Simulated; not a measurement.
Species: Pa1.5+. Configuration: [Rn] 5f(up 1, down 1) 6d(up 1, down 0.5) (fractional occupations, a model configuration).

Calculated with a radial shooting solver on a logarithmic mesh with Libxc functionals: scalar-relativistic Kohn-Sham, PBE, spin-polarised, spherical densities, finite nucleus; Fermi nuclear charge, rms radius 5.6995 fm.

Energy parts (eV):
part                       energy
total                  -739881.32
kinetic                 865175.89
electron-nucleus      -1867768.39
Hartree                 275290.74
exchange-correlation    -12579.57

Orbitals (lengths in bohr, moments of r in powers of bohr; <r^-3> diverges for s and p1/2; r(90%) holds 90 % of the orbital's charge):
| orbital | occ. | eigenvalue (eV) | r(90%) | <r^4> | <r^-3> |
|---|---|---|---|---|---|
| 1s up | 1 | -112897.2 | 0.0257 | 2.077e-07 | - |
| 1s down | 1 | -112897.2 | 0.0257 | 2.077e-07 | - |
| 2s up | 1 | -21030.22 | 0.0910 | 0.00002860 | - |
| 2s down | 1 | -21030.21 | 0.0910 | 0.00002860 | - |
| 2p up | 3 | -17550.18 | 0.0885 | 0.00002573 | 45340 |
| 2p down | 3 | -17550.17 | 0.0885 | 0.00002573 | 45340 |
| 3s up | 1 | -5295.927 | 0.221 | 0.001010 | - |
| 3s down | 1 | -5295.925 | 0.221 | 0.001010 | - |
| 3p up | 3 | -4326.481 | 0.231 | 0.001194 | 10950 |
| 3p down | 3 | -4326.479 | 0.231 | 0.001194 | 10950 |
| 3d up | 5 | -3468.130 | 0.217 | 0.0009209 | 1229 |
| 3d down | 5 | -3468.125 | 0.217 | 0.0009209 | 1229 |
| 4s up | 1 | -1345.638 | 0.466 | 0.02055 | - |
| 4s down | 1 | -1345.633 | 0.466 | 0.02055 | - |
| 4p up | 3 | -1028.614 | 0.506 | 0.02840 | 2860 |
| 4p down | 3 | -1028.609 | 0.506 | 0.02840 | 2860 |
| 4d up | 5 | -703.6989 | 0.539 | 0.03591 | 291.8 |
| 4d down | 5 | -703.6934 | 0.539 | 0.03591 | 291.8 |
| 4f up | 7 | -357.5313 | 0.562 | 0.04253 | 64.74 |
| 4f down | 7 | -357.5254 | 0.562 | 0.04253 | 64.74 |
| 5s up | 1 | -302.8196 | 0.963 | 0.3794 | - |
| 5s down | 1 | -302.8021 | 0.963 | 0.3795 | - |
| 5p up | 3 | -205.5463 | 1.09 | 0.6260 | 664.2 |
| 5p down | 3 | -205.5318 | 1.09 | 0.6260 | 664.2 |
| 5d up | 5 | -101.7152 | 1.32 | 1.324 | 54.65 |
| 5d down | 5 | -101.7045 | 1.32 | 1.323 | 54.65 |
| 5f up | 1 | -10.9670 | 2.60 | 22.72 | 4.684 |
| 5f down | 1 | -10.8557 | 2.57 | 21.98 | 4.735 |
| 6s up | 1 | -54.2416 | 2.15 | 9.367 | - |
| 6s down | 1 | -54.1474 | 2.14 | 9.298 | - |
| 6p up | 3 | -31.1452 | 2.68 | 22.55 | 105.3 |
| 6p down | 3 | -30.9487 | 2.67 | 22.33 | 106.2 |
| 6d up | 1 | -10.5222 | 4.43 | 163.3 | 4.293 |
| 6d down | 0.5 | -10.2229 | 4.45 | 166.5 | 4.299 |

The highest occupied level is 6d down at -10.223 eV. Spin moment in Bohr magnetons: 0.5. Summed over all electrons, <r^2> = 69.03 bohr^2, which gives a Langevin (diamagnetic) susceptibility term of -54.7 x 10^-6 cm^3/mol.

The calculation behind this took 0.44 s of wall time on one thread (processor not recorded).
